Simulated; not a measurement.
Results of a calculation; reference values are marked as such.
Ho III, 65 electrons, occupied as [Xe] 4f11.

Code: a radial shooting solver on a logarithmic mesh with Libxc functionals. Model: Dirac Kohn-Sham, BLYP, spin-unpolarised, spherical densities, point nucleus; open shells fill j = l - 1/2 first.

Energy parts (eV):
total: -343644.33
kinetic: 378203.04
electron-nucleus: -847953.26
Hartree: 133517.38
exchange-correlation: -7411.49

Orbitals (lengths in bohr, moments of r in powers of bohr; <r^-3> diverges for s and p1/2):
| orbital | occ. | eigenvalue (eV) | <r^-3> | small-component weight |
|---|---|---|---|---|
| 1s1/2 | 2 | -55457.17 | - | 6.28e-02 |
| 2s1/2 | 2 | -9282.397 | - | 1.40e-02 |
| 2p1/2 | 2 | -8835.251 | - | 1.40e-02 |
| 2p3/2 | 4 | -7977.953 | 11590 | 1.29e-02 |
| 3s1/2 | 2 | -2083.510 | - | 4.48e-03 |
| 3p1/2 | 2 | -1887.978 | - | 4.43e-03 |
| 3p3/2 | 4 | -1708.936 | 2509 | 4.11e-03 |
| 3d3/2 | 4 | -1373.818 | 425.9 | 3.99e-03 |
| 3d5/2 | 6 | -1334.698 | 373.9 | 3.90e-03 |
| 4s1/2 | 2 | -422.4762 | - | 1.44e-03 |
| 4p1/2 | 2 | -344.8811 | - | 1.36e-03 |
| 4p3/2 | 4 | -304.7038 | 563.5 | 1.24e-03 |
| 4d3/2 | 4 | -177.0278 | 81.62 | 1.06e-03 |
| 4d5/2 | 6 | -169.7429 | 70.44 | 1.03e-03 |
| 4f5/2 | 6 | -17.5987 | 10.03 | 6.04e-04 |
| 4f7/2 | 5 | -16.6207 | 9.568 | 5.88e-04 |
| 5s1/2 | 2 | -64.3997 | - | 2.91e-04 |
| 5p1/2 | 2 | -43.4973 | - | 2.27e-04 |
| 5p3/2 | 4 | -38.4415 | 69.40 | 1.98e-04 |
| 5d3/2 | 0 | -13.7819 | 3.821 | 7.51e-05 |
| 5d5/2 | 0 | -13.4525 | 3.220 | 7.12e-05 |
| 6s1/2 | 0 | -14.9663 | - | 4.57e-05 |
| 6p1/2 | 0 | -10.9371 | - | 3.41e-05 |
| 6p3/2 | 0 | -10.2989 | 9.146 | 3.19e-05 |

The highest occupied level is 4f7/2 at -16.621 eV. For comparison, the ionisation energy in NIST's Atomic Spectra Database is 22.79 eV (semi-empirical). In exact Kohn-Sham theory the highest level is minus the ionisation energy, but local and semilocal functionals leave it too shallow, through self-interaction and a potential that decays too fast; potentials with the right tail come closer. Summed over all electrons, <r^2> = 37.89 bohr^2, which gives a Langevin (diamagnetic) susceptibility term of -30 x 10^-6 cm^3/mol. The density falls to 0.001 e/bohr^3 at r = 3.39 bohr.

Beside tabulated values, note that spin-unpolarised runs miss the spin-polarisation part of the exchange energy of open shells.

Time and hardware: the calculation behind this took 0.26 s (wall time) on one thread (processor not recorded).
